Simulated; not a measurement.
Values are calculated unless marked as measured or tabulated.
Re0.25+, 74.75 electrons, occupied as [Xe] 4f14 6s2 5d(up 4.5, down 0.25) (fractional occupations, a model configuration).

Level of theory: scalar-relativistic Kohn-Sham, LDA (Slater exchange, Perdew-Wang correlation), spin-polarised, spherical densities, finite nucleus; Fermi nuclear charge, rms radius 5.3698 fm (a radial shooting solver on a logarithmic mesh with Libxc functionals).

Energy parts (hartree):
| part | energy |
|---|---|
| total | -16679.8469 |
| kinetic | 18420.5306 |
| electron-nucleus | -41285.1594 |
| Hartree | 6505.5476 |
| exchange-correlation | -320.7657 |

Orbitals (lengths in bohr, moments of r in powers of bohr; <r^-3> diverges for s and p1/2):
orbital	occ.	eigenvalue (hartree)	<r^4>	<1/r>	<r^2>	<r^-3>
1s up	1	-2630.476	5.471e-07	88.65	0.0004486	-
1s down	1	-2630.476	5.471e-07	88.65	0.0004486	-
2s up	1	-456.2232	0.00008186	20.74	0.006885	-
2s down	1	-456.2160	0.00008186	20.74	0.006885	-
2p up	3	-398.4299	0.00006459	18.75	0.005711	20780
2p down	3	-398.4239	0.00006459	18.75	0.005711	20780
3s up	1	-105.6699	0.003002	7.683	0.04465	-
3s down	1	-105.6666	0.003002	7.683	0.04465	-
3p up	3	-88.62073	0.003238	7.082	0.04545	4657
3p down	3	-88.61725	0.003238	7.082	0.04545	4657
3d up	5	-69.22312	0.002497	6.689	0.03766	595.1
3d down	5	-69.21786	0.002497	6.689	0.03766	595.1
4s up	1	-22.09204	0.06988	3.274	0.2195	-
4s down	1	-22.08482	0.06985	3.274	0.2195	-
4p up	3	-16.49489	0.09322	2.972	0.2501	1093
4p down	3	-16.48760	0.09311	2.972	0.2500	1093
4d up	5	-9.46232	0.1355	2.648	0.2901	119.9
4d down	5	-9.45342	0.1350	2.649	0.2897	119.9
4f up	7	-1.65346	0.4104	2.161	0.4222	20.94
4f down	7	-1.63748	0.3932	2.168	0.4159	21.06
5s up	1	-3.25043	2.148	1.293	1.209	-
5s down	1	-3.18892	2.103	1.302	1.196	-
5p up	3	-1.85105	4.234	1.089	1.659	163.3
5p down	3	-1.77379	4.157	1.097	1.640	166.9
5d up	4.5	-0.31803	33.89	0.7047	4.161	8.329
5d down	0.25	-0.23329	46.25	0.6867	4.644	8.016
6s up	1	-0.31286	146.4	0.4353	9.651	-
6s down	1	-0.26256	190.3	0.4091	10.88	-

The highest occupied level is 5d down at -6.348 eV. Summed over all electrons, <r^2> = 64.21 bohr^2, which gives a Langevin (diamagnetic) susceptibility term of -50.9 x 10^-6 cm^3/mol. The spin density at the nucleus is 0.44 e/bohr^3 (1s -0.20, 2s -1.11, 3s -0.02, 4s 0.73, 5s -15.48, 6s 16.51).

Time and hardware: the calculation behind this took 0.3 s (wall time) on one thread (processor not recorded).
